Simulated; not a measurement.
The numbers below are computed, except where a source is named.
Q: Orbital eigenvalues (eV) of the seaborgium ion Sg+, [Rn] 5f14 6d3 7s2, of relativity; Dirac values are averaged over j with weights 2j + 1. Spin-unpolarised spherical Kohn-Sham, PBEsol, point nucleus unless stated (finite: rms radius 5.9666 fm), a radial shooting solver on a logarithmic mesh with Libxc functionals. A level marked "c x" has the speed of light scaled by that factor and shares open shells by 2j + 1; other Dirac levels either fill j = l - 1/2 first or share by 2j + 1.

shell       non-rel.
4p           -1571.4
4d           -1263.1
4f           -829.62
5s           -403.32
5p           -333.84
5d           -208.82
6s           -66.111
5f           -54.356
6p           -45.382
6d           -15.047
7s           -10.973
7p (empty)   -7.0977

Give the values at the level "Dirac, 2j+1 shares, finite nucleus".

A: 
shell       Dirac, 2j+1 shares, finite nucleus  change of magnitude (%)
4p                                     -1815.9                   +15.56
4d                                     -1251.8                    -0.90
4f                                     -761.70                    -8.19
5s                                     -583.97                   +44.79
5p                                     -395.83                   +18.57
5d                                     -201.12                    -3.69
6s                                     -99.080                   +49.87
5f                                     -38.347                   -29.45
6p                                     -52.496                   +15.67
6d                                     -11.936                   -20.68
7s                                     -14.240                   +29.77
7p (empty)                             -7.1416                    +0.62

Timing: of two timed runs behind this, the shorter took 0.12 s of wall time and the longer 0.19 s, on one thread (processor not recorded).
